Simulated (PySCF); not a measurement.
Molecule: `N#CC1CCCC1`, C$_{6}$H$_{9}$N.

Geometry:
```
atom   x (Å)   y (Å)   z (Å)
  N1   2.781   0.729  -1.206
  C2   2.013   0.571  -0.354
  C3   1.026   0.368   0.702
  C4  -0.178   1.341   0.570
  C5  -1.294   0.488  -0.024
  C6  -1.103  -0.855   0.673
  C7   0.413  -1.064   0.648
  H8   1.549   0.536   1.657
  H9   0.066   2.233  -0.022
 H10  -0.464   1.683   1.577
 H11  -2.293   0.925   0.127
 H12  -1.146   0.374  -1.111
 H13  -1.463  -0.786   1.713
 H14  -1.650  -1.681   0.195
 H15   0.713  -1.558  -0.288
 H16   0.779  -1.693   1.472
```

Geometry PBE0-D3(BJ)/def2-SVP throughout; GIAO in PySCF 2.14.0 with density-fitted response routines, gas phase, one conformer, non-relativistic; equivalent atoms averaged; functional PBE0.

For orientation, 6-31G gives these shifts δ (against NH3, TMS at the same level): N1 259.4, C2 122.6, C4/C7 33.7, C5/C6 29.1, H8 2.61, H9/H15 2.12, H10/H16 2.04, H12/H14 1.96, H11/H13 1.69 ppm.

A run gave: N1 282.5, C2 128.6, C4/C7 34.0, C5/C6 29.4, H8 2.69, H9/H15 1.92, H10/H16 1.85, H12/H14 1.72, H11/H13 1.50 ppm (shifts δ (against NH3, TMS at the same level)).

Task: Which basis set was used in that run?
A. def2-SVP
B. STO-3G
C. cc-pVDZ
D. 6-311+G(2d,p)

Result: D. C2 tells them apart best: 6-311+G(2d,p) gives 128.6, cc-pVDZ gives 119.3, def2-SVP gives 118.5, STO-3G gives 94.5 ppm.

Wall times with 16 atoms in the input: PBE0/STO-3G NMR shielding, 3.5 s; PBE0/6-31G NMR shielding, 7.7 s; PBE0/def2-SVP NMR shielding, 17 s; PBE0/cc-pVDZ NMR shielding, 19 s; PBE0/6-311+G(2d,p) NMR shielding, 33 s. They ran on one thread (processor not recorded). Each time covers all that its run computed.
